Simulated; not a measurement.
Input:
A basis named .json is the Basis Set Exchange file of that set.

Input:
```yaml
crystal:
  periodic: [false, false, false]
  atoms:
    - {symbol: C, position_ang: [0.77635843, 0.00351058, -0.30053964]}
    - {symbol: C, position_ang: [-0.36815086, 0.72391294, 0.22613118]}
    - {symbol: C, position_ang: [-0.37648399, -0.73060304, 0.18761481]}
    - {symbol: H, position_ang: [1.82648590, -0.01070097, 0.00894141]}
    - {symbol: H, position_ang: [-1.00020958, 1.44688154, -0.30616980]}
    - {symbol: H, position_ang: [-1.01661776, -1.41710348, -0.38200967]}
basis:
  gaussian:
    orbitals: def2-QZVPP.json
hamiltonian:
  xc: {name: PBE0}
total_charge: -1
magnetization: {spin_polarized: true, initial_magnetization: 2}
```

Problem. Predict the final energy.

Solution. -115.83158 Eh (PBE0/def2-QZVPP). The basis has 261 functions.
